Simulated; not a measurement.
Consider the ligand exchange at the Si–C bond: `CCC[SiH2]S` + H₂Te → `S[SiH2][TeH]` + `CCC`.

Program: an electronic-structure code. Geometries: PBE0-D4/def2-TZVP. ΔE: electronic, gas phase. CCSD(T)/CBS adds triple-zeta CCSD(T) − MP2 to the extrapolated MP2 energy (def2 sets, frozen cores). Functionals use def2-TZVPP. B3LYP here is the variant with VWN-RPA as its local correlation; programs differ in this. def2 core potentials past Kr. For Te outer-core shells are correlated without core-valence functions, which leaves a few kJ/mol of doubt a bond. One conformer a species, not always the lowest.

Q: Is it downhill or uphill in electronic energy at CCSD(T)/CBS, and by how much? (An estimate is asked.)

A: Computed: Downhill: ΔE = -65.8 kJ/mol.

Q: What do these levels give: ωB97X-V, PBE, B3LYP, MP2/def2-TZVPP, MP2/def2-QZVPP, MP2/CBS(def2)? (Best estimate.)

A: Computed: ωB97X-V -60.2, PBE -69.2, B3LYP -66.3, MP2/def2-TZVPP -65.3, MP2/def2-QZVPP -69.6, MP2/CBS(def2) -73.0 kJ/mol.

Largest T1 diagnostic among the species: 0.011.

Wall times of runs on species here: PBE0-D4/def2-TZVP vibrational analysis (3 runs), 1.5 s to 1.9 min each. They ran on 2 threads of Arm Neoverse V1 (where recorded). Some shared hosts; development build.
